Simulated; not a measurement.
Question: Charge is removed step by step from the 5s down level of Pm, starting from [Kr] 4d10 4f5 5s(up 1, down 1) 5p6 6s2. Code: a radial shooting solver on a logarithmic mesh with Libxc functionals. Model: scalar-relativistic Kohn-Sham, PBEsol, spin-polarised, spherical densities, finite nucleus; open shells are filled with parallel spins first (spin-orbit coupling, left out, can overturn this in heavy ions); Fermi nuclear charge, rms radius 4.962 fm. At the starting occupation the eigenvalue is -40.400 eV. Estimate the energy to remove one whole electron from this level, the eigenvalue at the end, and how far E(n) bends from a straight line.

Answer: Delta-SCF 45.520 eV; final eigenvalue -50.967 eV; the deviation from the straight line is -1.325 eV at 0.5 electron removed, the largest on the grid computed. Slater's transition state (half an electron removed) gives 45.478 eV. Integrating minus the eigenvalue over the occupation (Janak's theorem) gives 45.546 eV. In this scalar-relativistic scheme the density is built from large components alone, so the theorem holds only approximately. The mean slope of the eigenvalue, de/dn, is 10.6 eV per electron.

Run times: 5 timed runs behind this took 0.3 to 0.33 s of wall time each (median 0.32 s), on one thread (processor not recorded).
